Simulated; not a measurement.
Pulling on the Se3–H4 bond in FHMgSe (SMILES [F][Mg][SeH]) (multiplicity 1 held, fragments rigid). Energies count from the point at 1.475 Å.
Geometry at that point (charge 0, multiplicity 1):
```tsv
atom	x (Å)	y (Å)	z (Å)
Mg	0.5347	-1.0479	0.3436
F	1.2991	-2.5474	0.8409
Se	-0.5067	1.0061	-0.3739
H	-0.8817	1.2936	1.0230
```

R- and RO- levels are restricted; in cc, def2 and unpolarised 6-31G sets they are followed outwards from rest. Active spaces are followed from a long bond inwards. Levels need not reach the same state.

Cores are frozen in the correlated methods. Filled d and f shells under p-block atoms count as core.

Codes used: the program. Values without a source in brackets are computed.

R-PBE/def2-TZVPP gives 115.21 kcal/mol for the energy at R = 4.719 Å.

How do the other levels lie against it? Give each less PBE: R-r2SCAN/def2-TZVPP, R-B3LYP/def2-TZVPP, R-wB97X-V/def2-TZVPP, R-MP2/def2-TZVPP, R-CCSD(T)/def2-TZVPP, SC-NEVPT2 on CASSCF(4,3)/def2-TZVPP, FIC-MRCISD+Q on CASSCF(4,3)/def2-TZVPP.

R-r2SCAN/def2-TZVPP 8.97; R-B3LYP/def2-TZVPP 9.80; R-wB97X-V/def2-TZVPP 42.32; R-MP2/def2-TZVPP -9.47; R-CCSD(T)/def2-TZVPP -41.57; SC-NEVPT2 on CASSCF(4,3)/def2-TZVPP -35.31; FIC-MRCISD+Q on CASSCF(4,3)/def2-TZVPP -32.69 kcal/mol. 3 of 7 lie above PBE; the widest gap is to R-wB97X-V/def2-TZVPP. With the bond stretched this far, coupled cluster on a closed-shell reference breaks down and its perturbative triples overshoot, so the R-CCSD(T) value, here below both multireference levels, reflects a failure of the method and is not the bond's true energy.

Doubts at one or more of the structures used: a restricted determinant that unrestricted orbitals would lower (R-PBE/def2-TZVPP, R-r2SCAN/def2-TZVPP, R-B3LYP/def2-TZVPP, R-wB97X-V/def2-TZVPP, R-MP2/def2-TZVPP, R-CCSD(T)/def2-TZVPP); other coupled-cluster roots lie near (R-CCSD(T)/def2-TZVPP); active orbitals that take no part (SC-NEVPT2 on CASSCF(4,3)/def2-TZVPP, FIC-MRCISD+Q on CASSCF(4,3)/def2-TZVPP).
